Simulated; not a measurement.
Born–Oppenheimer molecular dynamics of CH$_{6}$OS$_{2}$Si (11 atoms, charge 0, multiplicity 1). It starts from a relaxed structure.

Level of theory: RKS PBE-D4/6-31G* in the program.

```
ensemble        : NVT, Nosé–Hoover chain
time step       : 0.25 fs
steps asked     : 166
set temperature : 300 K
thermostat      : time constant 50 fs, chain length 5
seed            : 219023
```

Frames 0.5 fs apart, positions in Å, forces in eV/Å.

Velocities at 10.0 fs (Å/ps):

```
C 4.11 1.23 3.09
S 0.28 -0.46 1.10
Si -1.81 -2.65 0.45
O 2.81 0.97 -5.66
S -0.34 0.68 0.05
H -19.51 -3.62 11.29
H -3.05 17.07 -10.53
H -7.07 2.66 -0.68
H -6.08 -5.23 4.63
H 3.92 21.87 -0.78
H -9.26 4.12 -0.13
```

```xyz
11
Properties=species:S:1:pos:R:3:forces:R:3 time_fs=10.0 energy_less_start_eV=0.194 T=135
C -1.213 0.133 1.618 0.71 -0.32 0.18
S 0.273 -0.814 1.022 -0.05 -0.38 0.16
Si 0.535 0.156 -0.865 0.55 0.38 0.30
O -0.449 -0.193 -2.145 -0.57 1.10 0.10
S 2.563 -0.315 -1.514 -0.59 0.24 0.29
H -2.069 -0.200 1.036 -0.47 0.03 -0.01
H -1.316 -0.146 2.687 -0.12 0.20 -0.32
H -1.041 1.213 1.499 -0.10 0.02 0.10
H 0.223 1.564 -0.417 0.09 -0.03 -0.59
H -0.443 -1.109 -2.408 0.01 -1.16 -0.40
H 2.849 -0.262 -0.194 0.55 -0.09 0.19
11
Properties=species:S:1:pos:R:3:forces:R:3 time_fs=10.5 energy_less_start_eV=0.203 T=127
C -1.211 0.133 1.620 0.45 -0.32 -0.19
S 0.273 -0.814 1.022 -0.08 -0.38 0.17
Si 0.534 0.154 -0.865 0.53 0.40 0.27
O -0.448 -0.192 -2.148 -0.56 1.59 0.27
S 2.563 -0.315 -1.514 -0.60 0.24 0.29
H -2.080 -0.202 1.042 -0.22 0.11 0.10
H -1.317 -0.137 2.682 -0.11 0.12 -0.06
H -1.044 1.214 1.499 -0.08 0.02 0.08
H 0.220 1.562 -0.415 0.10 -0.02 -0.59
H -0.441 -1.100 -2.409 0.00 -1.65 -0.56
H 2.845 -0.260 -0.194 0.56 -0.09 0.21
11
Properties=species:S:1:pos:R:3:forces:R:3 time_fs=11.0 energy_less_start_eV=0.212 T=120
C -1.208 0.134 1.621 0.20 -0.31 -0.56
S 0.274 -0.814 1.023 -0.10 -0.38 0.19
Si 0.533 0.153 -0.864 0.53 0.40 0.23
O -0.447 -0.191 -2.151 -0.55 1.84 0.38
S 2.563 -0.314 -1.514 -0.61 0.24 0.30
H -2.090 -0.203 1.048 0.02 0.18 0.21
H -1.319 -0.128 2.676 -0.09 0.03 0.23
H -1.048 1.216 1.499 -0.06 0.01 0.06
H 0.218 1.559 -0.415 0.10 0.00 -0.59
H -0.439 -1.094 -2.412 0.00 -1.92 -0.64
H 2.842 -0.258 -0.193 0.56 -0.09 0.20
11
Properties=species:S:1:pos:R:3:forces:R:3 time_fs=11.5 energy_less_start_eV=0.214 T=119
C -1.206 0.134 1.623 -0.04 -0.29 -0.91
S 0.274 -0.815 1.023 -0.12 -0.37 0.20
Si 0.532 0.152 -0.864 0.52 0.40 0.20
O -0.446 -0.190 -2.153 -0.54 1.81 0.39
S 2.563 -0.314 -1.514 -0.61 0.24 0.32
H -2.101 -0.204 1.054 0.25 0.24 0.29
H -1.322 -0.119 2.671 -0.08 -0.06 0.50
H -1.052 1.217 1.499 -0.04 0.01 0.03
H 0.215 1.556 -0.416 0.10 0.02 -0.57
H -0.437 -1.093 -2.415 0.00 -1.90 -0.64
H 2.841 -0.256 -0.192 0.56 -0.09 0.18
11
Properties=species:S:1:pos:R:3:forces:R:3 time_fs=12.0 energy_less_start_eV=0.209 T=123
C -1.204 0.135 1.624 -0.26 -0.26 -1.19
S 0.274 -0.815 1.024 -0.15 -0.37 0.21
Si 0.532 0.151 -0.864 0.51 0.38 0.16
O -0.445 -0.189 -2.156 -0.54 1.49 0.31
S 2.562 -0.314 -1.514 -0.60 0.24 0.37
H -2.111 -0.204 1.062 0.45 0.29 0.35
H -1.324 -0.110 2.667 -0.06 -0.13 0.74
H -1.056 1.218 1.499 -0.02 -0.01 0.01
H 0.213 1.553 -0.419 0.10 0.04 -0.56
H -0.435 -1.097 -2.421 0.01 -1.58 -0.55
H 2.841 -0.255 -0.190 0.55 -0.10 0.14
11
Properties=species:S:1:pos:R:3:forces:R:3 time_fs=12.5 energy_less_start_eV=0.200 T=131
C -1.202 0.135 1.625 -0.44 -0.24 -1.38
S 0.274 -0.815 1.024 -0.17 -0.36 0.22
Si 0.531 0.150 -0.863 0.51 0.36 0.12
O -0.443 -0.187 -2.159 -0.53 0.97 0.17
S 2.562 -0.313 -1.514 -0.59 0.23 0.42
H -2.120 -0.204 1.069 0.60 0.32 0.38
H -1.326 -0.101 2.665 -0.04 -0.19 0.91
H -1.060 1.220 1.499 0.01 -0.02 -0.02
H 0.211 1.551 -0.423 0.09 0.07 -0.54
H -0.433 -1.104 -2.427 0.01 -1.06 -0.39
H 2.842 -0.254 -0.188 0.54 -0.10 0.09
11
Properties=species:S:1:pos:R:3:forces:R:3 time_fs=13.0 energy_less_start_eV=0.192 T=138
C -1.200 0.135 1.626 -0.59 -0.21 -1.45
S 0.274 -0.816 1.025 -0.19 -0.35 0.23
Si 0.530 0.148 -0.863 0.51 0.32 0.07
O -0.443 -0.185 -2.161 -0.53 0.34 -0.01
S 2.562 -0.313 -1.513 -0.57 0.23 0.49
H -2.128 -0.203 1.078 0.71 0.33 0.38
H -1.329 -0.093 2.664 0.00 -0.23 1.00
H -1.065 1.221 1.500 0.03 -0.03 -0.04
H 0.209 1.548 -0.428 0.09 0.11 -0.51
H -0.431 -1.114 -2.435 0.01 -0.43 -0.19
H 2.845 -0.253 -0.186 0.52 -0.10 0.03
11
Properties=species:S:1:pos:R:3:forces:R:3 time_fs=13.5 energy_less_start_eV=0.187 T=143
C -1.198 0.135 1.626 -0.70 -0.18 -1.38
S 0.274 -0.816 1.026 -0.21 -0.34 0.24
Si 0.530 0.147 -0.863 0.51 0.29 0.03
O -0.442 -0.184 -2.164 -0.52 -0.28 -0.19
S 2.561 -0.312 -1.513 -0.54 0.23 0.56
H -2.134 -0.202 1.088 0.77 0.32 0.35
H -1.331 -0.085 2.667 0.04 -0.24 0.98
H -1.069 1.223 1.500 0.06 -0.04 -0.06
H 0.208 1.546 -0.435 0.08 0.14 -0.48
H -0.429 -1.125 -2.443 0.01 0.20 0.01
H 2.849 -0.253 -0.184 0.50 -0.10 -0.04
11
Properties=species:S:1:pos:R:3:forces:R:3 time_fs=14.0 energy_less_start_eV=0.186 T=144
C -1.196 0.136 1.626 -0.77 -0.16 -1.20
S 0.274 -0.817 1.026 -0.23 -0.32 0.25
Si 0.529 0.146 -0.862 0.51 0.25 -0.02
O -0.441 -0.182 -2.166 -0.51 -0.83 -0.35
S 2.561 -0.312 -1.513 -0.52 0.23 0.63
H -2.138 -0.199 1.099 0.78 0.29 0.29
H -1.334 -0.078 2.671 0.09 -0.23 0.86
H -1.073 1.224 1.500 0.09 -0.05 -0.08
H 0.206 1.544 -0.442 0.07 0.18 -0.45
H -0.427 -1.135 -2.451 0.01 0.75 0.18
H 2.854 -0.252 -0.182 0.48 -0.10 -0.12
11
Properties=species:S:1:pos:R:3:forces:R:3 time_fs=14.5 energy_less_start_eV=0.187 T=143
C -1.194 0.136 1.626 -0.81 -0.13 -0.91
S 0.274 -0.817 1.027 -0.25 -0.31 0.25
Si 0.529 0.145 -0.862 0.50 0.21 -0.07
O -0.440 -0.180 -2.169 -0.50 -1.26 -0.46
S 2.560 -0.311 -1.513 -0.49 0.22 0.69
H -2.140 -0.196 1.110 0.74 0.24 0.21
H -1.336 -0.071 2.678 0.16 -0.20 0.66
H -1.076 1.225 1.499 0.12 -0.06 -0.09
H 0.205 1.543 -0.451 0.06 0.21 -0.42
H -0.425 -1.144 -2.458 0.01 1.17 0.32
H 2.860 -0.252 -0.180 0.45 -0.10 -0.19
11
Properties=species:S:1:pos:R:3:forces:R:3 time_fs=15.0 energy_less_start_eV=0.188 T=143
C -1.193 0.136 1.626 -0.80 -0.09 -0.54
S 0.274 -0.818 1.028 -0.27 -0.29 0.25
Si 0.528 0.144 -0.862 0.49 0.18 -0.12
O -0.439 -0.179 -2.172 -0.48 -1.55 -0.53
S 2.559 -0.311 -1.512 -0.46 0.22 0.75
H -2.141 -0.192 1.122 0.65 0.17 0.10
H -1.338 -0.065 2.687 0.23 -0.16 0.41
H -1.080 1.226 1.499 0.15 -0.07 -0.10
H 0.204 1.542 -0.461 0.06 0.24 -0.39
H -0.423 -1.150 -2.465 0.01 1.46 0.42
H 2.868 -0.252 -0.178 0.42 -0.10 -0.25
11
Properties=species:S:1:pos:R:3:forces:R:3 time_fs=15.5 energy_less_start_eV=0.186 T=145
C -1.191 0.136 1.625 -0.74 -0.04 -0.14
S 0.274 -0.818 1.029 -0.29 -0.28 0.24
Si 0.528 0.143 -0.861 0.48 0.16 -0.17
O -0.439 -0.178 -2.175 -0.45 -1.70 -0.55
S 2.559 -0.310 -1.512 -0.43 0.21 0.80
H -2.140 -0.188 1.134 0.52 0.09 -0.02
H -1.339 -0.059 2.696 0.29 -0.12 0.14
H -1.083 1.227 1.498 0.17 -0.07 -0.11
H 0.203 1.542 -0.471 0.05 0.27 -0.35
H -0.421 -1.153 -2.471 0.01 1.61 0.47
H 2.876 -0.253 -0.178 0.39 -0.10 -0.31
```

Of the whole run (42 fs, mean temperature of the second half 162 K): The conserved energy stayed within 0.049 meV per atom of its start (net change 0.024 meV per atom), so the integration is sound. The mean temperature of the second half is 46 % below the set value. A run of 0.042 ps of so small a system gives no equilibrium averages.

The run took 6.3 min on 2 threads of Arm Neoverse N1, with other jobs on the host, peak memory 0.13 GiB.
